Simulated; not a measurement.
Q: The seaborgium ion Sg5+ is in [Rn] 5f14 6d1. Calculated with a radial shooting solver on a logarithmic mesh with Libxc functionals: scalar-relativistic Kohn-Sham, r2SCAN, spin-polarised, spherical densities, finite nucleus; meta-GGA in the generalised Kohn-Sham scheme; Fermi nuclear charge, rms radius of each element as measured or else 0.836 A^(1/3) + 0.57 fm. Open shells are filled with parallel spins first. One electron is removed from 6d, 5f, 6s, 6p in turn, with full relaxation. Which removal costs least, and what does each cost?

A: 6d 57.937 eV; 5f 95.093 eV; 6p 101.59 eV; 6s 155.01 eV. The 6d electron leaves first.

Cost: 5 timed runs behind this took 0.28 to 0.29 s of wall time each (median 0.29 s), on one thread (processor not recorded).
